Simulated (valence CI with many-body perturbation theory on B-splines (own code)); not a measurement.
E1 line list for Mc109+

Computed by valence CI with perturbative core correlation (CI+MBPT): four valence electrons over a frozen Dirac-Fock core [He], a basis of 11 s, 11 p, 10 d, 8 f, 5 g, 2 h functions for each j, with the one-electron correlation potential Σ1, the two-electron term Σ2, the three-electron term Σ3, Breit, model QED; selected CI, second order for the rest, scaled by the run's own slope (own B-spline code, finite nucleus).

No measured spectrum was set against this ion. As an estimate, large intervals hold to a few tenths of a per cent, small ones and those within an open d or f shell to about a per cent. Among the levels kept, up to 2000 cm⁻¹ of a level comes from second order outside the variational space, and about a tenth of that is noise between levels of different J, which matters for small intervals. The start configuration was taken from a lighter ion of the sequence.

Lines 1 to 50 of 517 in falling wavelength, among levels below 46545 eV, chosen from the strongest by gf and those to the six lowest levels. Wavelengths and rates use the calculated energies. Electric multipoles are in the length gauge, E1 and E2 with the static RPA response of the core. Weak lines are less certain than strong ones. Lines between different terms over intervals too small for the method are left out, as are lines whose strength nearly cancels. The highest levels of a list are the least certain.

Levels are named by their leading jj configuration (3d3/2^4 stands for four electrons in 3d with j = 3/2), which in mixed levels can hold well under half, so a name can repeat and another be missing. Letters in brackets count levels of one name in rising energy.

| λ vac (nm) | Upper | Lower | A (s⁻¹) | log gf | Branch % |
| --- | --- | --- | --- | --- | --- |
| 77.01 | (2s^2 2p1/2 4f5/2) J=3 | (2s^2 2p1/2 4d5/2) J=3 | 2.31e+06 | -2.84 | 0.0 |
| 73.74 | (2s^2 2p1/2 4f5/2) J=3 | (2s^2 2p1/2 4d5/2) J=2 | 1.31e+05 | -4.13 | 0.0 |
| 71.31 | (2s^2 2p1/2 4f5/2) J=2 | (2s^2 2p1/2 4d5/2) J=3 | 2.06e+05 | -4.11 | 0.0 |
| 68.49 | (2s^2 2p1/2 4f5/2) J=2 | (2s^2 2p1/2 4d5/2) J=2 | 3.20e+06 | -2.95 | 0.0 |
| 42.25 | (2s 2p1/2^2 4p1/2) J=1 | (2s 2p1/2^2 4s) J=0 | 8.48e+07 | -2.17 | 0.0 |
| 30.65 | (2s 2p1/2^2 4d3/2) J=2 | (2s 2p1/2^2 4p3/2) J=1 | 1.17e+07 | -3.08 | 0.0 |
| 30.62 | (2s 2p1/2^2 4d3/2) J=1 | (2s 2p1/2^2 4p3/2) J=1 | 1.21e+08 | -2.29 | 0.0 |
| 29.04 | (2s^2 2p1/2 4d3/2) J=2 | (2s^2 2p1/2 4p3/2) J=2 | 1.52e+08 | -2.02 | 0.0 |
| 27.99 | (2s^2 2p1/2 4d3/2) J=2 | (2s^2 2p1/2 4p3/2) J=1 | 1.91e+07 | -2.95 | 0.0 |
| 27.98 | (2s 2p1/2^2 4d3/2) J=2 | (2s 2p1/2^2 4p3/2) J=2 | 1.75e+08 | -1.99 | 0.0 |
| 27.95 | (2s 2p1/2^2 4d3/2) J=1 | (2s 2p1/2^2 4p3/2) J=2 | 3.17e+07 | -2.95 | 0.0 |
| 26.14 | (2s^2 2p1/2 4p1/2) J=1 | (2s^2 2p1/2 4s) J=1 | 7.19e+08 | -1.66 | 0.0 |
| 24.55 | (2s^2 2p1/2 4p1/2) J=1 | (2s^2 2p1/2 4s) J=0 | 4.36e+08 | -1.93 | 0.0 |
| 24.48 | (2s 2p1/2^2 3p1/2) J=1 | (2s 2p1/2^2 3s) J=0 | 9.76e+07 | -2.58 | 0.0 |
| 23.10 | (2s^2 2p1/2 4d3/2) J=1 | (2s^2 2p1/2 4p3/2) J=2 | 5.31e+07 | -2.89 | 0.0 |
| 22.90 | (2s 2p1/2^2 4p1/2) J=0 | (2s 2p1/2^2 4s) J=1 | 1.63e+09 | -1.89 | 0.0 |
| 22.43 | (2s^2 2p1/2 4d3/2) J=1 | (2s^2 2p1/2 4p3/2) J=1 | 3.07e+08 | -2.16 | 0.0 |
| 22.08 | (2s 2p1/2^2 4p1/2) J=1 | (2s 2p1/2^2 4s) J=1 | 1.22e+09 | -1.57 | 0.0 |
| 20.90 | (2s^2 2p1/2 4f7/2) J=3 | (2s 2p1/2^2 4p3/2) J=2 | 7.11e+06 | -3.49 | 0.0 |
| 14.37 | (2s^2 2p1/2 4p1/2) J=0 | (2s^2 2p1/2 4s) J=1 | 6.73e+09 | -1.68 | 0.0 |
| 14.33 | (2s 2p1/2^2 4p3/2) J=2 | (2s^2 2p1/2 4f5/2) J=2 | 5.23e+05 | -5.09 | 0.0 |
| 12.88 | (2s 2p1/2^2 3d3/2) J=2 | (2s 2p1/2^2 3p3/2) J=1 | 4.29e+07 | -3.27 | 0.0 |
| 12.76 | (2s 2p1/2^2 3d3/2) J=1 | (2s 2p1/2^2 3p3/2) J=1 | 3.88e+08 | -2.55 | 0.0 |
| 12.67 | (2s^2 2p3/2 3s) J=2 | (2s^2 2p1/2 4f7/2) J=3 | 5.06e+06 | -4.22 | 0.0 |
| 11.47 | (2s^2 2p1/2 3d3/2) J=2 | (2s^2 2p1/2 3p3/2) J=1 | 6.36e+07 | -3.20 | 0.0 |
| 11.02 | (2s^2 2p1/2 3d3/2) J=2 | (2s^2 2p1/2 3p3/2) J=2 | 6.17e+08 | -2.25 | 0.0 |
| 10.77 | (2s 2p1/2^2 3d3/2) J=2 | (2s 2p1/2^2 3p3/2) J=2 | 6.97e+08 | -2.22 | 0.0 |
| 10.70 | (2s 2p1/2^2 3d3/2) J=1 | (2s 2p1/2^2 3p3/2) J=2 | 1.24e+08 | -3.19 | 0.0 |
| 9.870 | (2s^2 2p1/2 3p1/2) J=1 | (2s^2 2p1/2 3s) J=1 | 3.33e+09 | -1.84 | 0.0 |
| 9.819 | (2s^2 2p1/2 3p1/2) J=1 | (2s^2 2p1/2 3s) J=0 | 1.71e+09 | -2.13 | 0.0 |
| 9.301 | (2s^2 2p1/2 3d3/2) J=1 | (2s^2 2p1/2 3p3/2) J=1 | 9.29e+08 | -2.44 | 0.0 |
| 9.004 | (2s^2 2p1/2 3d3/2) J=1 | (2s^2 2p1/2 3p3/2) J=2 | 1.60e+08 | -3.23 | 0.0 |
| 8.324 | (2s 2p1/2^2 4d3/2) J=2 | (2s^2 2p1/2 4d5/2) J=2 | 2.26e+07 | -3.93 | 0.0 |
| 8.158 | (2s 2p1/2^2 3p1/2) J=1 | (2s 2p1/2^2 3s) J=1 | 6.47e+09 | -1.71 | 0.0 |
| 7.618 | (2s^2 2p1/2 4f7/2) J=4 | (2s^2 2p1/2 4d5/2) J=3 | 3.96e+10 | -0.51 | 0.0 |
| 7.594 | (2s^2 2p1/2 4f7/2) J=3 | (2s^2 2p1/2 4d5/2) J=3 | 1.91e+09 | -1.94 | 0.0 |
| 7.564 | (2s 2p1/2^2 3p1/2) J=0 | (2s 2p1/2^2 3s) J=1 | 1.18e+10 | -1.99 | 0.0 |
| 7.561 | (2s^2 2p1/2 4f7/2) J=3 | (2s^2 2p1/2 4d5/2) J=2 | 3.84e+10 | -0.64 | 0.0 |
| 5.086 | (2s^2 2p3/2 3s) J=2 | (2s^2 2p1/2 4f5/2) J=2 | 1.40e+07 | -4.57 | 0.0 |
| 4.776 | (2s^2 2p1/2 3p1/2) J=0 | (2s^2 2p1/2 3s) J=1 | 5.23e+10 | -1.75 | 0.0 |
| 4.411 | (2s^2 2p1/2 3d5/2) J=2 | (2s 2p1/2^2 3d3/2) J=1 | 8.50e+06 | -4.91 | 0.0 |
| 4.398 | (2s^2 2p1/2 3d5/2) J=2 | (2s 2p1/2^2 3d3/2) J=2 | 9.37e+06 | -4.87 | 0.0 |
| 3.693 | (2s^2 2p1/2 4f5/2) J=2 | (2s^2 2p1/2 4d3/2) J=1 | 2.87e+11 | -0.53 | 0.0 |
| 3.661 | (2s 2p1/2 2p3/2^2) J=2 [a] | (2s^2 2p3/2^2) J=2 | 2.08e+09 | -2.68 | 0.0 |
| 3.589 | (2s^2 2p1/2 4f5/2) J=3 | (2s^2 2p1/2 4d3/2) J=2 | 3.50e+11 | -0.33 | 0.0 |
| 3.576 | (2s^2 2p1/2 4f5/2) J=2 | (2s^2 2p1/2 4d3/2) J=2 | 3.47e+10 | -1.48 | 0.0 |
| 3.350 | (2s 2p1/2 2p3/2^2) J=3 | (2s^2 2p3/2^2) J=2 | 8.52e+09 | -2.00 | 0.0 |
| 3.339 | (2s^2 2p1/2 4d5/2) J=2 | (2s^2 2p1/2 4p3/2) J=2 | 6.93e+10 | -1.24 | 0.0 |
| 3.332 | (2s^2 2p1/2 4d5/2) J=3 | (2s^2 2p1/2 4p3/2) J=2 | 7.27e+11 | -0.07 | 0.0 |
| 3.326 | (2s 2p1/2^2 3p1/2) J=1 | (2s^2 2p1/2 3p1/2) J=0 | 1.00e+10 | -2.30 | 0.0 |

Run time: a run of the calculation behind this took 1.8 min of wall time on one thread of Arm Neoverse V2. The host was shared with other jobs, which can slow a run.
